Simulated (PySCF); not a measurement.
## From a computed spectrum to the compound

A species of 5 atoms with charge 1 has these harmonic modes (PBE0, small Gaussian bases with core potentials, PySCF 2.14.0):

```json
{"cm⁻¹": "129", "km/mol": "6.6", "symmetry": "b1"}
{"cm⁻¹": "347", "km/mol": "3.0", "symmetry": "b2"}
{"cm⁻¹": "406", "km/mol": "35.5", "symmetry": "a1"}
{"cm⁻¹": "635", "km/mol": "2.3", "symmetry": "b2"}
{"cm⁻¹": "799", "km/mol": "33.3", "symmetry": "b1"}
{"cm⁻¹": "805", "km/mol": "129.3", "symmetry": "a1"}
{"cm⁻¹": "947", "km/mol": "112.9", "symmetry": "a1"}
{"cm⁻¹": "1029", "km/mol": "221.3", "symmetry": "b2"}
{"cm⁻¹": "2014", "km/mol": "581.4", "symmetry": "a1"}
```

Question: Which species is it, and in which structure?

Answer: [Nd(CO3)]+ (singlet in the valence; each metal's 4f electrons, 3 of them, lie in its core potential, out of spins and levels):
```xyz
5

Nd    0.0000    0.0000   -0.7272
O     1.0978    0.0000    1.0190
O    -1.0978    0.0000    1.0190
C     0.0000    0.0000    1.8512
O     0.0000    0.0000    3.0247
```
Ideal gas at 298.15 K and 1 bar: S = 317.8 J/(mol K), Cp = 66.8 J/(mol K), H − H(0 K) = 14.4 kJ/mol (rigid rotor, harmonic modes, spin degeneracy alone, that of the 4f electrons in the core included). An lcecp potential fixes the number of 4f electrons, so in runs with it no electron can move into or out of that shell.
 This is one of several that fit.
